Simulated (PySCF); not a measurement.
Work out the structure from these simulated measurements.

Formula: C8H7N.

* Dipole: 3.80 D [PBE0/def2-SVPD]
* Triplet: lowest triplet excitation (Tamm–Dancoff): 3.08 eV [TDA PBE0/def2-SVPD]
* NMR, other nuclei: isotropic shieldings of nuclei other than C and H, by class: -34 (1 N) ppm [GIAO PBE0/pcSseg-1]
* Rotational structure: rotational constants A, B, C: 3.527, 1.064, 0.909 GHz [GFN2-xTB]
* 13C NMR: chemical shifts (computed TMS as zero) by class: 157.2 (1 C), 154.2 (1 C), 153.4 (1 C), 153.4 (1 C), 119.2 (1 C), 101.9 (1 C), 101.6 (1 C), 17.4 (1 C) ppm [GIAO PBE0/pcSseg-1]
* Polarisability: 99.7 au [PBE0/def2-SVPD]
* 1H NMR: chemical shifts (computed TMS as zero) by class: 7.16 (1 H), 5.31 (1 H), 5.30 (1 H), 5.17 (1 H), 5.07 (1 H), 3.31 (2 H) ppm [GIAO PBE0/pcSseg-1]

Electronic properties: PySCF, gas phase, density fitting. Levels stand in brackets. NMR shifts are as computed; neighbouring signals can stand in another order in a measured spectrum. The structure is a single GFN2-xTB conformer in the gas phase; no vibrational or solvent corrections. Each NMR value is the plain mean over a class of atoms that symmetry, rotation or inversion makes alike.

Task: What is the compound? Reason from the data.

Result: Numbering: `[CH2:1]=[C:2]1[CH:3]=[C:4]([CH2:5][C:6]#[N:7])[C:8]1=[CH2:9]`. Its formula, C8H7N, gives 6 degrees of unsaturation: 1 ring and 5 π bonds in the structure found. 8 carbons fall into 8 classes; from least to most shielded: fully substituted alkene carbon [C4] (157.2 ppm), fully substituted alkene carbon [C8] (154.2 ppm), alkene CH carbon [C3] (153.4 ppm), fully substituted alkene carbon [C2] (153.4 ppm), nitrile carbon [C6] (119.2 ppm), terminal =CH2 carbon [C9] (101.9 ppm), terminal =CH2 carbon [C1] (101.6 ppm), sp3 carbon next to a nitrile [C5] (17.4 ppm). Hydrogen classes from least to most shielded: 1 H on an alkene CH carbon, C3 (7.16 ppm), 1 H on a terminal =CH2 carbon, C9 (5.31 ppm), 1 H on a terminal =CH2 carbon, C9 (5.30 ppm), 1 H on a terminal =CH2 carbon, C1 (5.17 ppm), 1 H on a terminal =CH2 carbon, C1 (5.07 ppm), 2 H on an sp3 carbon next to a nitrile, C5 (3.31 ppm). The other shieldings belong to: -34 ppm, nitrile nitrogen [N7]. The optimised geometry has point group C1 and is an asymmetric top. Structure: `C=C1C=C(CC#N)C1=C`. Computed isomers that give other values at the same levels: `c1ccn2cccc2c1` (rotational constant A: 4.015 GHz; this holds for the one conformer computed); `C#Cc1ncccc1C` (13C chemical shifts (computed TMS as zero) by class: 152.8 (1 C), 147.1 (1 C), 143.9 (1 C), 141.7 (1 C), 127.9 (1 C), 91.9 (1 C), 87.1 (1 C), 23.2 (1 C) ppm); `CC#Cc1ccncc1` (13C chemical shifts (computed TMS as zero) by class: 155.6 (2 C), 136.6 (1 C), 131.6 (2 C), 101.7 (1 C), 85.9 (1 C), 5.9 (1 C) ppm). The assignments are read from this structure; whether some other isomer fits the data as well wasn't checked.

Shape of the structure used: `[CH2:1]=[C:2]1[CH:3]=[C:4]([CH2:5][C:6]#[N:7])[C:8]1=[CH2:9]`: C3–C4–C5–C6 119°.

Cost: 5 timed runs behind this (inputs of 16 atoms) took 22 to 39 s of wall time each (median 33 s), on one thread of Arm Neoverse V1 or Arm Neoverse V2 (where recorded). Of these: PBE0/pcSseg-1 NMR shielding (3 runs), 22 to 33 s each; TDDFT PBE0/def2-SVPD, 35 s. The times give a sense of scale, and aren't a controlled comparison. Some hosts were shared, so the times are rough.
